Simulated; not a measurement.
Es+, configuration [Rn] 5f11 7s1.

All-electron calculation, Dirac Kohn-Sham, BLYP, spin-unpolarised, spherical densities, point nucleus; open shells are shared between the two j in proportion to 2j + 1; speed of light set to 171.295 atomic units (1.25 times the physical value, a model run). Program: a radial shooting solver on a logarithmic mesh with Libxc functionals.

Energy parts (hartree):
| part | energy |
|---|---|
| total | -32491.6233 |
| kinetic | 37172.8929 |
| electron-nucleus | -81391.3941 |
| Hartree | 12251.4355 |
| exchange-correlation | -524.5576 |

Orbitals (lengths in bohr, moments of r in powers of bohr; <r^-3> diverges for s and p1/2):
[
 {"orbital": "1s1/2", "occ.": "2", "eigenvalue (hartree)": "-4748.649", "<r^4>": "1.699e-07", "<r^-3>": "-", "<r^2>": "0.0002488", "small-component weight": "9.08e-02"},
 {"orbital": "2s1/2", "occ.": "2", "eigenvalue (hartree)": "-880.0670", "<r^4>": "0.00002376", "<r^-3>": "-", "<r^2>": "0.003686", "small-component weight": "2.12e-02"},
 {"orbital": "2p1/2", "occ.": "2", "eigenvalue (hartree)": "-851.8104", "<r^4>": "0.00001388", "<r^-3>": "-", "<r^2>": "0.002587", "small-component weight": "2.13e-02"},
 {"orbital": "2p3/2", "occ.": "4", "eigenvalue (hartree)": "-741.1281", "<r^4>": "0.00002149", "<r^-3>": "41880", "<r^2>": "0.003320", "small-component weight": "1.90e-02"},
 {"orbital": "3s1/2", "occ.": "2", "eigenvalue (hartree)": "-227.4464", "<r^4>": "0.0008007", "<r^-3>": "-", "<r^2>": "0.02307", "small-component weight": "7.42e-03"},
 {"orbital": "3p1/2", "occ.": "2", "eigenvalue (hartree)": "-214.1073", "<r^4>": "0.0006785", "<r^-3>": "-", "<r^2>": "0.02074", "small-component weight": "7.39e-03"},
 {"orbital": "3p3/2", "occ.": "4", "eigenvalue (hartree)": "-188.3155", "<r^4>": "0.0009312", "<r^-3>": "10310", "<r^2>": "0.02446", "small-component weight": "6.70e-03"},
 {"orbital": "3d3/2", "occ.": "4", "eigenvalue (hartree)": "-166.0232", "<r^4>": "0.0005802", "<r^-3>": "1867", "<r^2>": "0.01825", "small-component weight": "6.65e-03"},
 {"orbital": "3d5/2", "occ.": "6", "eigenvalue (hartree)": "-160.1642", "<r^4>": "0.0006395", "<r^-3>": "1540", "<r^2>": "0.01926", "small-component weight": "6.46e-03"},
 {"orbital": "4s1/2", "occ.": "2", "eigenvalue (hartree)": "-60.08495", "<r^4>": "0.01523", "<r^-3>": "-", "<r^2>": "0.1035", "small-component weight": "2.76e-03"},
 {"orbital": "4p1/2", "occ.": "2", "eigenvalue (hartree)": "-53.86858", "<r^4>": "0.01532", "<r^-3>": "-", "<r^2>": "0.1027", "small-component weight": "2.69e-03"},
 {"orbital": "4p3/2", "occ.": "4", "eigenvalue (hartree)": "-46.92748", "<r^4>": "0.02030", "<r^-3>": "2807", "<r^2>": "0.1185", "small-component weight": "2.43e-03"},
 {"orbital": "4d3/2", "occ.": "4", "eigenvalue (hartree)": "-36.45652", "<r^4>": "0.02034", "<r^-3>": "480.0", "<r^2>": "0.1155", "small-component weight": "2.30e-03"},
 {"orbital": "4d5/2", "occ.": "6", "eigenvalue (hartree)": "-35.00224", "<r^4>": "0.02208", "<r^-3>": "388.6", "<r^2>": "0.1205", "small-component weight": "2.23e-03"},
 {"orbital": "4f5/2", "occ.": "6", "eigenvalue (hartree)": "-20.89760", "<r^4>": "0.02061", "<r^-3>": "101.8", "<r^2>": "0.1091", "small-component weight": "2.01e-03"},
 {"orbital": "4f7/2", "occ.": "8", "eigenvalue (hartree)": "-20.47917", "<r^4>": "0.02145", "<r^-3>": "96.90", "<r^2>": "0.1115", "small-component weight": "1.98e-03"},
 {"orbital": "5s1/2", "occ.": "2", "eigenvalue (hartree)": "-13.60398", "<r^4>": "0.2496", "<r^-3>": "-", "<r^2>": "0.4228", "small-component weight": "9.43e-04"},
 {"orbital": "5p1/2", "occ.": "2", "eigenvalue (hartree)": "-11.06929", "<r^4>": "0.2921", "<r^-3>": "-", "<r^2>": "0.4535", "small-component weight": "8.79e-04"},
 {"orbital": "5p3/2", "occ.": "4", "eigenvalue (hartree)": "-9.29421", "<r^4>": "0.3920", "<r^-3>": "715.2", "<r^2>": "0.5248", "small-component weight": "7.79e-04"},
 {"orbital": "5d3/2", "occ.": "4", "eigenvalue (hartree)": "-5.29235", "<r^4>": "0.6089", "<r^-3>": "104.3", "<r^2>": "0.6367", "small-component weight": "6.44e-04"},
 {"orbital": "5d5/2", "occ.": "6", "eigenvalue (hartree)": "-4.98137", "<r^4>": "0.6696", "<r^-3>": "83.34", "<r^2>": "0.6670", "small-component weight": "6.18e-04"},
 {"orbital": "5f5/2", "occ.": "4.71429", "eigenvalue (hartree)": "-0.52513", "<r^4>": "5.056", "<r^-3>": "11.54", "<r^2>": "1.493", "small-component weight": "3.29e-04"},
 {"orbital": "5f7/2", "occ.": "6.28571", "eigenvalue (hartree)": "-0.47990", "<r^4>": "5.763", "<r^-3>": "10.72", "<r^2>": "1.573", "small-component weight": "3.17e-04"},
 {"orbital": "6s1/2", "occ.": "2", "eigenvalue (hartree)": "-2.00582", "<r^4>": "6.671", "<r^-3>": "-", "<r^2>": "2.140", "small-component weight": "2.13e-04"},
 {"orbital": "6p1/2", "occ.": "2", "eigenvalue (hartree)": "-1.28983", "<r^4>": "11.44", "<r^-3>": "-", "<r^2>": "2.739", "small-component weight": "1.65e-04"},
 {"orbital": "6p3/2", "occ.": "4", "eigenvalue (hartree)": "-1.03158", "<r^4>": "17.62", "<r^-3>": "99.15", "<r^2>": "3.378", "small-component weight": "1.33e-04"},
 {"orbital": "6d3/2", "occ.": "0", "eigenvalue (hartree)": "-0.25731", "<r^4>": "191.1", "<r^-3>": "5.070", "<r^2>": "10.07", "small-component weight": "4.39e-05"},
 {"orbital": "6d5/2", "occ.": "0", "eigenvalue (hartree)": "-0.24285", "<r^4>": "227.0", "<r^-3>": "3.790", "<r^2>": "10.99", "small-component weight": "3.97e-05"},
 {"orbital": "7s1/2", "occ.": "1", "eigenvalue (hartree)": "-0.31970", "<r^4>": "394.7", "<r^-3>": "-", "<r^2>": "16.24", "small-component weight": "2.57e-05"},
 {"orbital": "7p1/2", "occ.": "0", "eigenvalue (hartree)": "-0.20668", "<r^4>": "964.7", "<r^-3>": "-", "<r^2>": "25.21", "small-component weight": "1.64e-05"},
 {"orbital": "7p3/2", "occ.": "0", "eigenvalue (hartree)": "-0.18491", "<r^4>": "1341", "<r^-3>": "8.769", "<r^2>": "29.86", "small-component weight": "1.43e-05"}
]

The highest occupied level is 7s1/2 at -8.699 eV. The density falls to 0.001 e/bohr^3 at r = 4.48 bohr.

Run on one thread of a shared host, so times are rough (Arm Neoverse V2): 0.22 s of CPU time, 0.22 s wall, 15 iterations on 2686 mesh points.
